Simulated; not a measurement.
Reaction (cleavage of the Ge–B bond): `CN[BH][GeH3]` + `CSS` → `CS[S][GeH3]` + `BNC`

Isolated molecules relaxed with PBE0-D4/def2-TZVP; ΔE leaves out vibrations. CCSD(T)/CBS adds triple-zeta CCSD(T) − MP2 to the extrapolated MP2 energy (def2 sets, frozen cores). Functionals use def2-TZVPP. B3LYP here is the variant with VWN-RPA as its local correlation; programs differ in this. For Ge outer-core shells are correlated without core-valence functions, which leaves a few kJ/mol of doubt a bond. Scalar relativity is left out up to krypton. Each species was taken in one conformer, which may not be the lowest.

`CN[BH][GeH3]`:

Z-matrix (Å, degrees):
```
C
N 1 1.445
H 1 1.089 2 109.6
H 1 1.094 2 111.2 3 119.7
H 1 1.094 2 111.2 3 -119.7
B 2 1.383 1 129.4 3 0.2
H 2 1.010 1 113.1 3 -179.8
Ge 6 2.066 2 125.2 1 -0.0
H 6 1.200 2 116.7 1 -180.0
H 8 1.542 6 110.4 2 121.9
H 8 1.545 6 116.3 2 0.5
H 8 1.542 6 110.4 2 -120.9
```

`CSS`:

```xyz
7

C    -0.338    0.568    0.711
S     0.204    0.662   -1.006
S     0.119   -1.278   -1.621
H     0.381    0.019    1.319
H    -1.322    0.107    0.781
H    -0.395    1.600    1.065
H     1.352   -1.678   -1.249
```

`CS[S][GeH3]`:

```xyz
10

C     0.863   -0.062   -1.768
S     0.022    1.325   -0.985
S     0.681    1.195    0.954
Ge   -0.906   -0.145    1.773
H     1.944    0.047   -1.690
H     0.571   -0.036   -2.821
H     0.545   -1.010   -1.333
H    -0.526   -0.440    3.234
H    -2.261    0.568    1.687
H    -0.933   -1.442    0.949
```

`BNC`:

Cartesian coordinates in Å:
```
B -0.659 -0.865 -0.895
N 0.071 0.229 -0.467
C 0.459 0.537 0.890
H -1.030 -1.667 -0.085
H -0.900 -0.978 -2.062
H 0.385 0.906 -1.145
H 0.082 -0.242 1.551
H 1.547 0.583 0.996
H 0.046 1.496 1.217
```

Q: Is it downhill or uphill in electronic energy at CCSD(T)/CBS, and by how much? (Estimate.)

A: the program gave: Downhill: ΔE = -51.3 kJ/mol.

Q: What do these levels give: PBE-D4, r2SCAN-D4, PBE0-D4, ωB97M-V, r2SCAN, PBE0, B3LYP, CCSD(T)/def2-TZVPP, MP2/def2-QZVPP, SCS-MP2/def2-QZVPP, MP2/CBS(def2), CCSD/CBS(def2)? (Best estimate.)

A: the program gave: PBE-D4 -48.8, r2SCAN-D4 -52.7, PBE0-D4 -50.9, ωB97M-V -53.7, r2SCAN -52.4, PBE0 -49.2, B3LYP -52.4, CCSD(T)/def2-TZVPP -51.1, MP2/def2-QZVPP -58.9, SCS-MP2/def2-QZVPP -58.9, MP2/CBS(def2) -58.9, CCSD/CBS(def2) -50.9 kJ/mol.

Largest T1 diagnostic among the species: 0.013.

The D4 term adds −3.2 kJ/mol with B3LYP and −1.7 kJ/mol with PBE0; it sums over pairs of atoms, weighted by their polarisabilities, and B3LYP, whose exchange is more repulsive, gets the larger term. In def2-TZVPP, CCSD(T) changes the Hartree–Fock value by +12.9 kJ/mol (the triples alone add −0.5 kJ/mol) and MP2 changes it by +5.3 kJ/mol.

Wall times of runs on species here (7 to 12 atoms): PBE-D4/def2-TZVPP single point (4 runs), 0.9 to 3.8 s each; r2SCAN-D4/def2-TZVPP single point (4 runs), 1.5 to 5.5 s each; B97M-V/def2-TZVPP single point (3 runs), 2.5 to 9.5 s each; MP2/def2-QZVPP single point (4 runs), 4.6 to 29 s each; PBE0-D4/def2-TZVP relaxation (4 runs), 4.7 s to 2.6 min each; CCSD(T)/def2-TZVPP single point (4 runs), 10 s to 2.6 min each. They ran on 2 to 4 threads of various Arm Neoverse and Intel Xeon processors (where recorded). Some hosts were shared, and the program was a development build.
